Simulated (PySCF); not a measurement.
Compound: C₄H₈AsF.
Structure used (PBE0-D3(BJ)/def2-SVP), in Å, numbered top down from 1:
```
atom  x, y, z in Å
F1     0.3262    0.5689    1.7329
C2     0.5241    0.8098    0.3856
C3    -0.8165    0.7497   -0.3235
C4    -1.3239   -0.6933   -0.3253
As5    0.2793   -1.8897   -0.4068
C6     1.4169   -0.2743   -0.1869
H7     0.9859    1.8101    0.3001
H8    -1.5300    1.4367    0.1586
H9    -0.6702    1.1100   -1.3552
H10   -1.9846   -0.8977   -1.1791
H11   -1.8790   -0.9257    0.5932
H12    0.2696   -2.2188    1.0815
H13    1.7879    0.0264   -1.1784
H14    2.2850   -0.4719    0.4573
```

Computed with TDDFT CAM-B3LYP/def2-SVPD, vertical, gas phase, core orbitals frozen in the response in PySCF. The CAM-B3LYP/def2-SVPD calculation is non-relativistic and has no spin–orbit coupling, an omission that weighs most on arsenic.

```tsv
state	E (eV)	E (hartree)	f	main configurations (H = HOMO, L = LUMO)
S1	6.22	0.2285	0.062	H→L+1 (44%), H→L (41%), H→L+2 (9%)
S2	6.29	0.2311	0.065	H→L+1 (47%), H→L (42%)
S3	7.14	0.2623	0.155	H→L+3 (91%)
S4	7.44	0.2732	0.021	H→L+2 (70%), H→L (13%), H→L+5 (8%)
S5	7.79	0.2863	0.0097	H-1→L (70%)
S6	8.06	0.2961	0.019	H-2→L+1 (52%), H→L+4 (21%)
```

The lowest singlet lies at 6.22 eV (199 nm, vacuum ultraviolet) and is of moderate strength; its leading configuration is HOMO→LUMO+1 (44%). The strongest level in the table is S3 at 7.14 eV (174 nm, f = 0.155). Löwdin shares by element: HOMO arsenic 62%, carbon 19% or more, hydrogen 8% or more; LUMO carbon 29% or more, arsenic 24% (atoms not listed hold the other 48%). Of the 6 states listed, 5 reach f = 0.01 and none stays under 0.0005. The oscillator strengths of these states sum to 0.331; summed over the whole spectrum of an exact calculation they would give the number of electrons, 74 (Thomas–Reiche–Kuhn). Weighted by f, the mean energy of these states is 6.89 eV. The window holds the lowest 6 singlets.

One conformer stands for the species.

Without π bonds the low states may be Rydberg-like; a valence basis with one diffuse set may place them up to an eV too high.

Time and hardware: the TDDFT CAM-B3LYP/def2-SVPD run behind this (14 atoms in its input) took 45 s on one thread (processor not recorded).
